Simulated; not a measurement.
All-electron atom: No2+ in [Rn] 5f14.

All-electron calculation, scalar-relativistic Kohn-Sham, PBE, spin-unpolarised, spherical densities, finite nucleus; Fermi nuclear charge, rms radius 5.9 fm (estimated from 0.836 A^(1/3) + 0.57 fm). Program: a radial shooting solver on a logarithmic mesh with Libxc functionals.

Energy parts (eV):
part                       energy
total                  -994329.29
kinetic                1228739.53
electron-nucleus      -2570914.69
Hartree                 363390.27
exchange-correlation    -15544.40

Orbitals (lengths in bohr, moments of r in powers of bohr; r(90%) holds 90 % of the orbital's charge):
\begin{tabular}{lrrrrr}
orbital & occ. & eigenvalue (eV) & r(90%) & <r^4> & <r> \\ \hline
1s & 2 & -149953.2 & 0.0218 & 1.106e-07 & 0.01161 \\
2s & 2 & -29227.64 & 0.0765 & 0.00001432 & 0.04870 \\
2p & 6 & -23271.20 & 0.0770 & 0.00001473 & 0.04691 \\
3s & 2 & -7622.149 & 0.186 & 0.0005037 & 0.1261 \\
3p & 6 & -6006.215 & 0.199 & 0.0006587 & 0.1329 \\
3d & 10 & -4822.577 & 0.188 & 0.0005177 & 0.1216 \\
4s & 2 & -2061.151 & 0.386 & 0.009679 & 0.2703 \\
4p & 6 & -1535.686 & 0.426 & 0.01430 & 0.2959 \\
4d & 10 & -1084.525 & 0.450 & 0.01750 & 0.3056 \\
4f & 14 & -634.1669 & 0.451 & 0.01737 & 0.2945 \\
5s & 2 & -486.9772 & 0.768 & 0.1544 & 0.5456 \\
5p & 6 & -317.5154 & 0.882 & 0.2665 & 0.6212 \\
5d & 10 & -161.6802 & 1.04 & 0.5100 & 0.7161 \\
5f & 14 & -20.9464 & 1.69 & 4.170 & 1.047 \\
6s & 2 & -78.8700 & 1.72 & 3.836 & 1.206 \\
6p & 6 & -40.7640 & 2.26 & 11.27 & 1.551 \\
6d & 0 & -12.9000 & 4.04 & 111.6 & 2.631 \\
7s & 0 & -16.1098 & 4.49 & 175.0 & 3.139 \\
7p & 0 & -10.1106 & 5.98 & 552.0 & 4.176 \\
\end{tabular}

The highest occupied level is 5f at -20.946 eV. The electron density at the nucleus is 1.636e+07 e/bohr^3 (large components only). Summed over all electrons, <r^2> = 51.22 bohr^2, which gives a Langevin (diamagnetic) susceptibility term of -40.6 x 10^-6 cm^3/mol.

Run time: the run behind this took 0.2 s on one thread (processor not recorded).
